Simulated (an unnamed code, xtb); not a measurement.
One start, two levels: SbBr3 (intended: SMILES [Br][Sb]([Br])[Br]), every atom displaced at random, sigma 0.20 A.

```xyz
4

Sb     0.2245     0.6845     0.6218
Br     1.9144    -0.4390    -1.1716
Br    -1.6420     1.2763    -0.7579
Br    -0.4970    -1.5217     1.3076
```
Charge 0, spin multiplicity 1.

With GFN2-xTB as run in xtb the first stationary point (minimum) lies 7.36 kcal/mol below the start; the intended bonds are there; point group C3v.

Q: What does B3LYP (VWN5)/def2-TZVP with def2 ECPs, restricted as run in the unnamed code give from the same start?

A: The same connectivity: the first stationary point (minimum) lies 8.08 kcal/mol below the start; the intended bonds are there; point group C3v.
Bonds (Å): Sb1–Br2 2.532, Sb1–Br3 2.532, Sb1–Br4 2.532; angles (°): Br2–Sb1–Br3 99.4, Br2–Sb1–Br4 99.5, Br3–Sb1–Br4 99.5.  Bonds are judged by distance (1.2 times the sum of covalent radii, 1.32 for bridging hydrogen, 1.5 where pieces are held stiffly; atoms across a flat four-ring of two O, N, S or halogen bridges, and doubly bridged s-block atoms, are not joined).
